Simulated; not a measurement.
Values are calculated unless marked as measured or tabulated.
All-electron atom: Mt I in [Rn] 5f14 6d(up 3.875, down 3.125) 7s2 (fractional occupations, a model configuration). Code: a radial shooting solver on a logarithmic mesh with Libxc functionals. Model: scalar-relativistic Kohn-Sham, PBEsol, spin-polarised, spherical densities, finite nucleus; Fermi nuclear charge, rms radius 6.02 fm (estimated from 0.836 A^(1/3) + 0.57 fm).

Local quantities along the radius. ELF = 1/(1 + alpha^2) is the electron localisation function; alpha = (tau - tau_W)/tau_unif compares the Pauli kinetic energy density with that of the uniform gas (summed over spins). tau is taken from the large components.

```
   r/bohr * ELF (the largest magnitude, 1, reaches the edge; | marks zero)
 0.000542 |                                                      *
0.0007405 |                                                      *
 0.001012 |                                                      *
 0.001382 |                                                      *
 0.001888 |                                                      *
 0.002579 |                                                      *
 0.003524 |                                                      *
 0.004814 |                                                     *
 0.006577 |                                                 *
 0.008985 |                                    *
  0.01227 |                    *
  0.01677 |                   *
  0.02291 |                                 *
  0.03155 |                                        *
   0.0431 |                               *
  0.05888 |                  *
  0.08044 |                                *
   0.1099 |                                   *
   0.1501 |                  *
   0.2051 |                                *
   0.2802 |                                   *
   0.3828 |               *
    0.523 |                                 *
   0.7145 |                             *
   0.9761 |                        *
    1.344 |                           *
    1.836 |                       *
    2.509 |                      *
    3.427 |                  *
    4.682 |     *
    6.397 *
    8.739 *
```

On this mesh the ELF has minima near r = 0.014, 0.059, 0.15, 0.38, 0.98 bohr, which separate the shells, and maxima near 0.032 (0.75), 0.094 (0.69), 0.24 (0.70), 0.61 (0.64), 1.3 (0.51), 2.5 (0.42).

Self-consistent cycle (total energy in hartree, residual of the potential): 1: -43578.71560, 2e+01; 2: -43583.21545, 1e+01; 3: -43580.70261, 2e+00; 4: -43579.61806, 2e-01; 5: -43579.61588, 1e-02; 6: -43579.61796, 3e-03; 7: -43579.61893, 3e-03; 8: -43579.61905, 9e-04; 9: -43579.61905, 2e-04; 10: -43579.61905, 4e-06; 11: -43579.61905, 8e-06; 12: -43579.61905, 9e-08; 13: -43579.61905, 4e-08; 14: -43579.61905, 3e-09.

The run behind this took 0.52 s of wall time on one thread (processor not recorded).
